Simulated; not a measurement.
The numbers below are computed, except where a source is named.
All-electron atom: F3.25+ in [He] 2s2 2p(up 1.5, down 0.25) (fractional occupations, a model configuration).

Level of theory: scalar-relativistic Kohn-Sham, r2SCAN, spin-polarised, spherical densities, finite nucleus; meta-GGA in the generalised Kohn-Sham scheme; Fermi nuclear charge, rms radius 2.8976 fm (a radial shooting solver on a logarithmic mesh with Libxc functionals).

Energy parts (eV):
| part | energy |
|---|---|
| total | -2578.289 |
| kinetic | 2578.966 |
| electron-nucleus | -5739.346 |
| Hartree | 806.658 |
| exchange-correlation | -224.566 |

Orbitals (lengths in bohr, moments of r in powers of bohr; <r^-3> diverges for s and p1/2; r(max) is where P^2 peaks; r(90%) holds 90 % of the orbital's charge):
orbital  occ.  eigenvalue (eV)  r(90%)  <r^-3>  r(max)
1s up       1        -757.1550   0.315       -  0.1144
1s down     1        -755.1968   0.313       -  0.1143
2s up       1        -100.8653    1.34       -  0.7095
2s down     1         -96.1094    1.36       -  0.7180
2p up     1.5         -81.3161    1.33   12.48  0.6173
2p down  0.25         -76.0029    1.36   11.95  0.6319

The highest occupied level is 2p down at -76.003 eV. Summed over all electrons, <r^2> = 3.276 bohr^2, which gives a Langevin (diamagnetic) susceptibility term of -2.59 x 10^-6 cm^3/mol.

The run behind this took 0.1 s (wall time) on one thread (processor not recorded).
